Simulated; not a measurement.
Saddle point of CH11F2NO2Si2, singlet (CH₆F₂OSi₂ ([CH3][Si]([F])([F])[O][SiH3]) + H₂O + NH₃ → CH₅F₂NSi ([CH3][Si]([NH2])([F])[F]) + SiH₄O ([OH][SiH3]) + H₂O; bonds formed: O2–H9, H7–O10; dative contacts that become bonds: Si1–N8; bonds broken: Si1–O2, H7–N8, H9–O10), PBE0-D4/def2-TZVP structure:

Si1  (0.381, 0.769, 0.856)
O2  (0.028, -0.858, -0.174)
Si3  (0.827, -2.303, -0.075)
F4  (1.121, -0.224, 1.889)
F5  (0.521, 2.089, 1.829)
C6  (1.273, 1.452, -0.625)
H7  (-1.897, 0.468, -0.275)
N8  (-1.436, 0.850, 0.917)
H9  (-0.920, -0.673, -0.859)
O10  (-1.990, -0.218, -1.224)
H11  (0.481, -3.035, 1.168)
H12  (0.400, -3.112, -1.248)
H13  (2.292, -2.081, -0.138)
H14  (0.626, 1.465, -1.506)
H15  (1.640, 2.462, -0.442)
H16  (2.120, 0.807, -0.873)
H17  (-1.737, 1.741, 1.295)
H18  (-1.802, 0.128, 1.532)
H19  (-1.929, 0.273, -2.047)
(Å)

Energies are electronic, without zero-point energy. Barriers and step energies count from the start structure reached by relaxing down the imaginary mode; all methods use the PBE0-D4 structures, on which another method's saddle can fall below an end. Basis: def2-TZVPP, with def2-QZVPP for the basis limit; cores frozen in the correlated methods. B3LYP uses VWN-RPA correlation. Extrapolation: Hartree–Fock as exp(−7.88 √X), correlation as X^−2.97.

| method | barrier (kcal/mol) | step energy (kcal/mol) |
| --- | --- | --- |
| SPW92 | 11.30 | 12.30 |
| PBE-D4 | 20.06 | 8.30 |
| BLYP-D4 | 23.29 | 7.14 |
| r2SCAN-D4 | ? | 10.93 |
| B97M-V | 29.42 | 10.64 |
| PBE0-D4 | ? | 9.51 |
| B3LYP-D4 | 25.88 | 8.22 |
| r2SCAN0-D4 | 25.50 | 11.23 |
| BHLYP-D4 | 30.55 | 9.94 |
| CAM-B3LYP-D4 | 25.78 | 9.09 |
| wB97X-V | 27.02 | 10.54 |
| wB97M-V | 27.31 | 11.03 |
| B2PLYP | 27.37 | 7.89 |
| PBE-QIDH | 26.46 | 10.49 |
| RPA on PBE | ? | 10.98 |
| HF | 42.33 | 5.74 |
| MP2 | 26.40 | 10.56 |
| CCSD | 30.79 | 10.22 |
| CCSD(T) | 28.42 | 10.77 |

(1) Fill in the withheld barriers. (An estimate is asked for; the value comes from the calculation.)

T1 diagnostic: at most 0.012.

Results:

(1) Computed: r2SCAN-D4 22.95; PBE0-D4 23.77; RPA on PBE 28.12 kcal/mol. Each is the energy of the saddle less that of the start structure, by the same method.

For comparison, the barrier by CCSD(T) at an estimated basis limit (MP2 extrapolated from triple and quadruple zeta, plus CCSD(T) − MP2 in triple zeta) is 28.79 kcal/mol.

Labels in which every atom is bracketed show which atoms are joined, not bond orders.

For scale, one of the runs: CCSD(T)/def2-TZVPP, 424 basis functions, launched by `dft run in.yaml --threads 4 --pin off --events-out ev --progress --plain --max-ram 46080MiB --backend cuda --devices 0, --max-vram 37GiB`. The run took 30 s on 4 CPU threads of an AMD EPYC 7R13 and a share of one NVIDIA H100 (shared host), with 0.93 GiB of host memory at its peak.
